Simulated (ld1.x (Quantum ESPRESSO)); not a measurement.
## PBE PAW dataset for Sc (Z = 21), scalar-relativistic all-electron reference.

ld1.x (Quantum ESPRESSO) 7.5 input, shortened:

```
&input
   title='Sc', zed=21., rel=1, dft='PBE', iswitch=3,
   config='[Ar] 3d1.5 4s1.5 4p0'
 /
 &inputp
   pseudotype=3, lpaw=.true., tm=.true., lloc=-2, rcloc=1.30,
   nlcc=.true.,
   which_augfun='BESSEL', rmatch_augfun=1.70
 /
6
4S  1  0   1.50   0.00  2.25  2.95  0.0
4S  1  0   0.00   0.05  2.25  2.95  0.0
3P  2  1   6.00   0.00  1.65  1.75  0.0
4P  3  1   0.00   0.00  1.65  1.75  0.0
3D  3  2   1.50   0.00  1.50  1.90  0.0
3D  3  2   0.00   0.40  1.50  1.90  0.0
 &test
   configts(1)='3p6 3d1.5 4s1.5 4p0'
 /
```

All-electron outer shells of the reference configuration (PBE, scalar-relativistic, ld1.x):

```csv
shell,level (eV),outermost node (bohr),outermost maximum (bohr)
2p,-386.31,–,0.23
3s,-53.32,0.42,0.93
3p,-32.00,0.39,0.97
4s,-3.80,1.34,3.22
3d,-2.08,–,1.13
4p,-1.28,1.51,4.23
```

**Question.** Is a potential produced?

**Answer.** No. ld1.x (Quantum ESPRESSO) 7.5 stopped with "run_pseudo: Errors in PS-KS equation": the pseudo-atom solver did not find the valence states with the expected number of nodes, which is the usual sign of a ghost state. Before that it printed "Warning: n=1, l=0 expected 0 nodes, found 1".

The calculation behind this lasted 1.1 s of wall time on one thread (processor not recorded).
